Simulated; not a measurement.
Correlation energies from several functionals, in hartree. Species: Og [Rn] 5f14 6d10 7s2 7p6; Rh4+ [Kr] 4d5; Be [He] 2s2; Rn33+ [Kr] 4d10 4f7; As3+ [Ar] 3d10 4s2. Calculated with a radial shooting solver on a logarithmic mesh with Libxc functionals: non-relativistic Kohn-Sham, PBE, spin-polarised, spherical densities, point nucleus. Every spin shell is full or empty, so the densities are truly spherical. Functionals are evaluated on that one density, not self-consistently.

| functional | Og | Rh4+ | Be | Rn33+ | As3+ |
|---|---|---|---|---|---|
| PW92 | -12.886 | -3.9656 | -0.22437 | -6.3771 | -2.8167 |
| Chachiyo | -12.761 | -3.9082 | -0.21918 | -6.3153 | -2.7766 |
| PBE | -7.8584 | -2.1588 | -0.085423 | -3.4281 | -1.4765 |
| PBEsol | -8.7232 | -2.4511 | -0.10441 | -3.8621 | -1.6920 |
| LYP | -6.5808 | -2.0686 | -0.095138 | -3.0112 | -1.4967 |
| PW91 | -8.3903 | -2.3433 | -0.094175 | -3.7603 | -1.6085 |
| r2SCAN | -7.9113 | -2.1573 | -0.083600 | -3.4160 | -1.4996 |
| B95 | -9.8547 | -2.6372 | -0.092817 | -4.5736 | -1.7979 |
| Tao-Mo | -7.7220 | -2.0786 | -0.064375 | -3.3493 | -1.4122 |

Time and hardware: 5 timed runs behind this took 0.14 to 0.56 s of wall time each (median 0.27 s), on one thread (processor not recorded).
